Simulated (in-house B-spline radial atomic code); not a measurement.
Inner levels of darmstadtium as electrons are removed. A shift is the extra binding of the orbital against the neutral atom ([Rn] 5f14 6d9 7s1). The density at the nucleus is averaged over the nuclear charge. Computed with a B-spline radial code for spherical atoms: Dirac-Hartree-Fock, average of the configuration, finite nuclei.

For ions that NIST doesn't list, the configuration is carried over from the isoelectronic series.

| ion | configuration | shift of 3d5/2 (eV) | shift of 3p3/2 (eV) | shift of 2p3/2 (eV) | radius of 3d5/2 (bohr) | radius of 3p3/2 (bohr) | radius of 2p3/2 (bohr) | Σ<r²> (bohr²) | change of density at nucleus (bohr⁻³) |
| --- | --- | --- | --- | --- | --- | --- | --- | --- | --- |
| Ds62+ | [Kr] 4d10 4f2 | 3333.84 | 3315.31 | 3415.24 | 0.11169 | 0.12375 | 0.04556 | 1.6317 | -62015.3 |
| Ds63+ | [Kr] 4d10 4f1 | 3452.98 | 3433.43 | 3537.34 | 0.11159 | 0.12365 | 0.045561 | 1.5608 | -58708.7 |
| Ds64+ | [Kr] 4d10 | 3573.4 | 3552.76 | 3660.89 | 0.11148 | 0.12355 | 0.045562 | 1.4915 | -55329.7 |
| Ds65+ | [Kr] 4d9 | 3689.26 | 3666.94 | 3789.5 | 0.11148 | 0.12342 | 0.045554 | 1.4125 | -50746.5 |
| Ds66+ | [Kr] 4d8 | 3806.04 | 3781.98 | 3919.26 | 0.11136 | 0.1233 | 0.045546 | 1.3349 | -46095.3 |
| Ds67+ | [Kr] 4d7 | 3923.73 | 3897.88 | 4050.19 | 0.11123 | 0.12317 | 0.045538 | 1.2586 | -41376 |
| Ds68+ | [Kr] 4d6 | 4042.33 | 4014.64 | 4182.27 | 0.1111 | 0.12304 | 0.045529 | 1.1835 | -36588.6 |
| Ds69+ | [Kr] 4d5 | 4161.83 | 4132.26 | 4315.51 | 0.11097 | 0.12291 | 0.04552 | 1.1097 | -31733.3 |
| Ds70+ | [Kr] 4d4 | 4282.23 | 4250.74 | 4449.91 | 0.11084 | 0.12278 | 0.045511 | 1.0372 | -26809.9 |
| Ds71+ | [Kr] 4d3 | ? | ? | ? | ? | ? | ? | ? | ? |
| Ds72+ | [Kr] 4d2 | 4525.74 | 4490.26 | 4722.17 | 0.11058 | 0.12251 | 0.045493 | 0.89557 | -16757.8 |
| Ds73+ | [Kr] 4d1 | 4648.85 | 4611.29 | 4860.03 | 0.11044 | 0.12237 | 0.045484 | 0.82653 | -11629.1 |
| Ds74+ | [Ar] 3d10 4s2 4p6 | 4772.86 | 4733.19 | 4999.05 | 0.11031 | 0.12223 | 0.045474 | 0.75861 | -6432 |
| Ds75+ | [Ar] 3d10 4s2 4p5 | 4898.13 | 4854.91 | 5140.65 | 0.11017 | 0.12223 | 0.045465 | 0.69272 | -11749.9 |
| Ds76+ | [Ar] 3d10 4s2 4p4 | ? | ? | ? | ? | ? | ? | ? | ? |
| Ds77+ | [Ar] 3d10 4s2 4p3 | 5150.84 | 5100.42 | 5426.71 | 0.10989 | 0.12197 | 0.045442 | 0.5635 | -22714.3 |
| Ds78+ | [Ar] 3d10 4s2 4p2 | ? | ? | ? | ? | ? | ? | ? | ? |
| Ds79+ | [Ar] 3d10 4s2 4p1 | 5406.44 | 5348.63 | 5716.59 | 0.10962 | 0.12171 | 0.045419 | 0.4376 | -34127.4 |
| Ds80+ | [Ar] 3d10 4s2 | 5535.32 | 5473.75 | 5862.95 | 0.10947 | 0.12157 | 0.045407 | 0.37585 | -40006.2 |

Fill in the row of Ds71+.

shift of 3d5/2 (eV): 4403.53; shift of 3p3/2 (eV): 4370.07; shift of 2p3/2 (eV): 4585.46; radius of 3d5/2 (bohr): 0.11071; radius of 3p3/2 (bohr): 0.12265; radius of 2p3/2 (bohr): 0.045502; Σ<r²> (bohr²): 0.96577; change of density at nucleus (bohr⁻³): -21817.9.

Fill in the row of Ds76+.

shift of 3d5/2 (eV): 5024.12; shift of 3p3/2 (eV): 4977.33; shift of 2p3/2 (eV): 5283.21; radius of 3d5/2 (bohr): 0.11003; radius of 3p3/2 (bohr): 0.1221; radius of 2p3/2 (bohr): 0.045453; Σ<r²> (bohr²): 0.62769; change of density at nucleus (bohr⁻³): -17177.

Fill in the row of Ds78+.

shift of 3d5/2 (eV): 5278.28; shift of 3p3/2 (eV): 5224.19; shift of 2p3/2 (eV): 5571.18; radius of 3d5/2 (bohr): 0.10976; radius of 3p3/2 (bohr): 0.12184; radius of 2p3/2 (bohr): 0.04543; Σ<r²> (bohr²): 0.50014; change of density at nucleus (bohr⁻³): -28363.9.

Timing: 20 timed runs behind this needed 0.4 to 2.3 s of wall time each (median 0.65 s), on one thread (processor not recorded).
